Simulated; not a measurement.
Dispersion coefficients C6 (hartree bohr^6) between ground-configuration atoms and ions, from the Casimir-Polder integral (3/pi) of alpha_A(iw) alpha_B(iw). All-electron calculation, scalar-relativistic Kohn-Sham, exchange-only LDA, spin-polarised, spherical densities, finite nucleus; open shells are filled with parallel spins first (spin-orbit coupling, left out, can overturn this in heavy ions); Fermi nuclear charge, rms radius of each element as measured or else 0.836 A^(1/3) + 0.57 fm. Program: a radial shooting solver on a logarithmic mesh with Libxc functionals. Response by self-consistent Sternheimer equations with the Hartree and adiabatic exchange-only LDA kernel, the relativistic mass of each level held fixed and spin-orbit coupling left out. For heavy and open-shell atoms this level of theory can miss by tens of per cent.

C6     Rf+    S3+     Ru     Be    Cr+     Mo    Nd+
Rf+  489.0
S3+  79.27  14.01
Ru   531.2  82.75  590.3
Be   359.8  52.74  409.8  294.9
Cr+  176.8  29.17  190.9  127.4  64.42
Mo   618.0  94.74  692.2  485.0  221.5  813.8
Nd+  611.8  91.17  696.5  493.5  219.4  823.1  847.0

Static polarisabilities (bohr^3): Rf+ ([Rn] 5f14 6d1 7s2) 46.49, S3+ ([Ne] 3s2 3p1) 5.292, Ru ([Kr] 4d7 5s1) 61.60, Be ([He] 2s2) 47.10, Cr+ ([Ar] 3d5) 16.72, Mo ([Kr] 4d5 5s1) 76.18, Nd+ ([Xe] 4f4 6s1) 91.36. The combination rule 2 Ca Cb / ((alpha_b/alpha_a) Ca + (alpha_a/alpha_b) Cb) gives 495.3 for Nd+-Be, against 493.5 from the integral.

Run times: 7 timed runs behind this needed 0.13 to 4.6 s of wall time each (median 0.95 s), on one thread (processor not recorded).
